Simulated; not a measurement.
Basis sets compared for MgMe(vinyl) (C3H6Mg). The state is a singlet with charge 0. Geometry PBE-D4/def2-SVP. The program on 4 threads of Arm Neoverse V1 on a shared host; times are rough, and most runs start from earlier orbitals.

Cartesian coordinates in Å:
```
Mg 0.3738 0.0964 -0.4043
C 0.5564 1.1861 -2.1960
H 0.3233 2.2636 -2.0542
H -0.1289 0.8102 -2.9863
H 1.5870 1.1297 -2.6090
C 0.1745 -0.9824 1.3856
C -0.9552 -0.9680 2.1329
H 0.9890 -1.6143 1.8002
H -1.8545 -0.3846 1.8523
H -1.0654 -1.5368 3.0789
```

Binding counts from free atoms (Mg singlet, C triplet, H doublet) in the same basis, without a counterpoise term.

```tsv
level	functions	energy (Eh)	HOMO (eV)	LUMO (eV)	binding per atom (eV)	wall time
HF/STO-3G	30	-312.7722	-7.00	9.81	3.73	0.1 s
HF/6-31G	52	-316.5925	-9.37	1.92	2.65	0.15 s
PBE-D4/def2-SVP	90	-317.5096	-5.41	-1.13	3.79	0.6 s
PBE0-D4/def2-SVP	90	-317.5467	-6.64	-0.39	3.74	0.7 s
```

(1) Estimate the rows for PBE-D4/def2-TZVP, PBE0-D4/def2-TZVP (with forces).

Results:

(1) 
```csv
level,functions,energy (Eh),HOMO (eV),LUMO (eV),binding per atom (eV),wall time
PBE-D4/def2-TZVP,161,-317.7114,-5.45,-1.24,3.76,1.1 s
PBE0-D4/def2-TZVP (with forces),161,-317.7451,-6.64,-0.56,3.71,1.9 s
```
